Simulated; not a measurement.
A nudged elastic band was laid between two geometries of CH3F3Si + H2 (10 atoms, charge 0, multiplicity 1).

The calculation used UKS LDA/STO-3G.

| Item | Value |
| --- | --- |
| movable images | 9 |
| climbing image | yes |
| spring | 5.0 eV/Å² |
| optimiser | quadratic models (default) |
| start path | through a guess of the saddle point |
| force threshold | 0.05 eV/Å |
| iteration limit | 60 |
| end points | relaxed |

First end point:

```xyz
10
Properties=species:S:1:pos:R:3
Si -0.958 0.215 0.221
C 0.134 -0.695 -0.986
F -1.733 -0.783 1.244
F -2.088 1.126 -0.515
F -0.085 1.250 1.157
H 2.182 0.674 1.321
H 1.451 0.867 1.272
H 0.834 -1.355 -0.454
H -0.463 -1.311 -1.673
H 0.725 0.011 -1.586
```

Last end point:

```xyz
10
Properties=species:S:1:pos:R:3
Si -1.088 0.726 1.254
C 1.152 -0.724 -1.216
F -2.131 -0.126 2.168
F -1.226 0.144 -0.280
F -1.609 2.267 1.214
H 1.905 -0.591 -0.430
H 0.290 0.614 1.729
H 1.102 -1.787 -1.483
H 0.149 -0.372 -0.856
H 1.456 -0.150 -2.100
```

Q: What changes between the two ends?

A: Bonds broken: Si1–C2, H6–H7. Bonds formed: Si1–H7, C2–H6. CH3F3Si + H2 becomes CH4 + F3HSi.

Q: What energy profile does the band end with?

A: The run converged. The highest image is number 6 of 0 to 10, 100.4 kcal/mol above the first end and 100.7 kcal/mol above the last; the last end lies 0.4 kcal/mol below the first. Neighbouring images differ by up to 3.2 eV, so the band resolves the path poorly. A vibrational analysis at the climbing image gives one clearly imaginary mode, 1944i cm⁻¹: a first-order saddle point. The orbitals stay closed-shell, which can raise the energy where a bond breaks towards radicals; this wasn't checked here. Limits of this set-up: minimal basis.

| image | path coordinate (Å) | energy (kcal/mol) | Si1–C2 (Å) | H6–H7 (Å) | Si1–H7 (Å) |
| --- | --- | --- | --- | --- | --- |
| 0 | 0.00 | 0.0 | 1.87 | 0.76 | 2.71 |
| 1 | 0.68 | 0.0 | 1.87 | 0.76 | 2.69 |
| 2 | 1.37 | 0.6 | 1.86 | 0.76 | 2.53 |
| 3 | 2.05 | 5.9 | 1.87 | 0.74 | 2.47 |
| 4 | 2.74 | 11.8 | 1.88 | 0.74 | 2.60 |
| 5 | 3.42 | 38.0 | 1.96 | 0.76 | 2.14 |
| 6 | 4.11 | 100.4 | 2.18 | 1.08 | 1.72 |
| 7 | 5.23 | 27.7 | 2.86 | 1.59 | 1.48 |
| 8 | 6.35 | 8.2 | 3.44 | 2.01 | 1.47 |
| 9 | 7.47 | 3.9 | 3.42 | 2.30 | 1.46 |
| 10 | 8.59 | -0.4 | 3.64 | 2.95 | 1.46 |

Q: What is the geometry of the highest image?

A: 
```xyz
10
Properties=species:S:1:pos:R:3
Si -0.647 0.544 0.604
C 0.550 -0.573 -0.839
F -1.486 -0.428 1.621
F -1.822 0.785 -0.511
F -0.157 2.099 0.765
H 0.852 -0.284 0.486
H 0.758 0.104 1.485
H 1.529 -1.097 -0.860
H -0.190 -1.335 -1.119
H 0.613 0.185 -1.632
```

Time of the run: 4.5 min on 1 CPU thread of a shared host.
